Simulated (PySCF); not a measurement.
WS2(SMe)2, C2H6S4W (singlet state).
Bonds: W1–S2, W1–S3, W1–S4, W1–S9, S4–C5, S9–C10. Hydrogens: H6, H7, H8 on C5; H11, H12, H13 on C10.

Computed, not measured: PBE0-D3(BJ)/def2-SVP geometry optimisation, gas phase, def2 core potentials past Kr (PySCF 2.14.0).

Task: How far are the bound atoms from W1?

Result: 4 atoms: S3 2.121 Å, S2 2.135 Å, S9 2.307 Å, S4 2.309 Å. The nearest atom not counted as bound is C10, at 3.27 Å.

Task: List the angles at W1.

Result: 
```tsv
angle	degrees	distance of the outer atoms (Å)
S4–W1–S9	113.4	3.86
S2–W1–S3	113.3	3.55
S2–W1–S4	108.8	3.61
S2–W1–S9	108.4	3.60
S3–W1–S4	106.6	3.55
S3–W1–S9	106.4	3.55
```

Task: What is the shape at W1?

Result: Distorted tetrahedral: angles from 106.4° to 113.4°; τ4 = (360° − α − β)/141° = 0.95 with α and β the two widest (0 for a square, 1 for a tetrahedron). The W–S distances aren't all alike: 2.121 to 2.309 Å.

Task: What are the other bond lengths?

Result: S4–C5, S9–C10 1.826 Å; C5–H6 and 5 like bonds 1.098 Å.

Task: Give some angles away from the centre.

Result: W1–S4–C5 104.7°, W1–S9–C10 103.9°.

Point group: near Cs, missed by 0.12 Å at most; the miss may be what the optimiser left on a soft mode. Charge 0, singlet. PBE0-D3(BJ)/def2-SVP frequencies: not computed here.

Cost: a run of the PBE0-D3(BJ)/def2-SVP geometry optimisation behind this (13 atoms in its input) took 8.4 min (wall time) on one thread of Arm Neoverse V2, with a peak memory of 0.69 GiB. The host was shared with other jobs.
